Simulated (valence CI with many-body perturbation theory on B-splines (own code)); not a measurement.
Values are calculated unless marked as measured or tabulated.
# Run record, No37+

Method: configuration interaction combined with many-body perturbation theory (CI+MBPT): five valence electrons over a frozen Dirac-Fock core [Kr] 4d10 4f14, radial functions for each j: 3 s, 3 p, 2 d, 1 f, with the one-electron correlation potential Σ1 (screened to all orders), the two-electron term Σ2, the three-electron term Σ3, Breit, model QED; selected single and double excitations, second order for the rest, scaled by the run's own slope (own B-spline code, finite nucleus).

Command, and the settings that its task file holds:

```sh
python run_cv.py task.json out
```

```
atom No  Z=102  mass_number=259  rms_radius_fm=5.8989
core [Kr] 4d10 4f14
valence 5s2 5p3
avg = 1
basis = S
breit = 1
cap = 10000
capref = 1200
cscale = 1
de = 0.0
dress = 0
eps = 2e-08
extrap = 1
h = 0.27
hh = 1
l2 = 3
lcore = 6
maxit = 60
n2 = 5
natural = 1
nlev = 21
nno = [0, 0, 0, 0, 0]
nroot = 26
nsp = [3, 3, 2, 1, 0]
pt2 = 1
qed = 1
rpa = 1
s1 = 1
s2 = 1
s3 = 1
screen = 1
tol = 2e-05
whole = 1
```

It took 57 s on 1 thread of Arm Neoverse V2, on a shared host.

Log. The first blocks belong to the next ion, which gives the ionisation energy. Fields: 2J, parity (1 odd), roots, reference size, generating configurations, candidates as configurations/state functions, variational space P, stored matrix elements, Davidson steps; e2 is the range of second-order energies in hartree. The first line gives the box (bohr), its intervals, the orbitals and the steps of their self-consistent field. Window is the range of levels sought, series limit the energy at which the first omitted orbital would enter, core excitation an estimate of the first excitation out of the core, left out the lowest levels not solved, and shifts from estimates the range by which levels moved from their first estimate, all in cm⁻¹.

```
rmax 3.9 intervals 57 orbitals 15 references ['5s2 5p3', '5s 5p4', '5s2 5p2 5d', '5p5', '5s 5p3 5d'] scf 4 t 1.0
2J=0 par=0 roots 2 ref 16 generators 5 cand 371/542 P 193/265 nnz 0 it 0
2J=0 par=0 roots 2 ref 16 generators 9 cand 325/510 P 283/406 nnz 0 it 0
   second order: generators 19 cand 467/739 e2 -0.00001 -0.00000
reference levels 430, estimated 39, window 2157475 1/cm; series limit 5471683, core excitation 2696844
2J=3 par=1 roots 3 ref 47 generators 7 cand 393/3475 P 449/2213 nnz 0 it 4
2J=3 par=1 roots 3 ref 47 generators 16 cand 835/8147 P 551/2833 nnz 1e+06 it 5
   second order: generators 31 cand 1045/10550 e2 -0.00002 -0.00001
2J=3 par=0 roots 4 ref 61 generators 6 cand 261/1857 P 526/2788 nnz 1.1e+06 it 4
2J=3 par=0 roots 4 ref 61 generators 21 cand 867/8202 P 653/3731 nnz 1.7e+06 it 5
   second order: generators 34 cand 1154/12154 e2 -0.00002 -0.00001
2J=5 par=1 roots 2 ref 44 generators 6 cand 435/3414 P 423/2320 nnz 0 it 3
2J=5 par=1 roots 2 ref 44 generators 18 cand 1067/12487 P 535/3108 nnz 1.2e+06 it 5
   second order: generators 27 cand 1222/15405 e2 -0.00002 -0.00002
2J=1 par=1 roots 2 ref 30 generators 6 cand 446/2159 P 427/1476 nnz 0 it 4
2J=1 par=1 roots 2 ref 30 generators 14 cand 852/4759 P 568/2118 nnz 0 it 5
   second order: generators 26 cand 1056/6167 e2 -0.00001 -0.00001
2J=5 par=0 roots 4 ref 63 generators 5 cand 221/1838 P 512/2937 nnz 1.3e+06 it 3
2J=5 par=0 roots 4 ref 63 generators 22 cand 1042/11716 P 633/4028 nnz 2.1e+06 it 5
   second order: generators 33 cand 1116/14422 e2 -0.00002 -0.00001
2J=1 par=0 roots 3 ref 40 generators 6 cand 352/2095 P 518/1854 nnz 0 it 4
2J=1 par=0 roots 3 ref 40 generators 19 cand 797/4514 P 642/2368 nnz 0 it 5
   second order: generators 27 cand 1094/6613 e2 -0.00001 -0.00001
2J=7 par=0 roots 2 ref 46 generators 3 cand 249/3516 P 347/2244 nnz 0 it 3
2J=7 par=0 roots 2 ref 46 generators 15 cand 1081/11373 P 455/3246 nnz 1.6e+06 it 5
   second order: generators 26 cand 1199/14491 e2 -0.00002 -0.00002
left out: unestimated 3145251, estimated 2424840, shifts from estimates -29 to 0
operators 4.6
```

The Davidson iterations converged. The settings are bad on purpose, so the numbers may not be properties of the ion.

The last digits are not significant, and no measured levels were compared; by estimate large intervals hold to a few tenths of a per cent, small ones and those within an open d or f shell to about a per cent. The list stops below the first excitations out of the core.

```
Valence energy                            : -289.0055 hartree
Ionisation energy                         : 1338.9 eV (NIST: 1350 ± 70 eV (theoretical))
Reference configurations for the orbitals : 5s2 5p3, 5s 5p4, 5s2 5p2 5d, 5p5, 5s 5p3 5d
Radial orbitals                           : 15
Box radius                                : 3.93 bohr
Largest variational space                 : 4028
Lowest levels                             : (5s^2 5p1/2^2 5p3/2) J=3/2 0, (5s^2 5p1/2 5p3/2^2) J=3/2 1094600, (5s^2 5p1/2^2 5d3/2) J=3/2 1100800, (5s^2 5p1/2 5p3/2^2) J=5/2 1126600, (5s^2 5p1/2 5p3/2^2) J=1/2 1168600, (5s^2 5p1/2^2 5d5/2) J=5/2 1341300, (5s 5p1/2^2 5p3/2^2) J=5/2 1814700, (5s 5p1/2^2 5p3/2^2) J=1/2 1904800, (5s 5p1/2^2 5p3/2^2) J=3/2 1912200 cm⁻¹
```

Levels are named by their leading jj configuration (3d3/2^4 stands for four electrons in 3d with j = 3/2), which in mixed levels can hold well under half, so a name can repeat and another be missing.
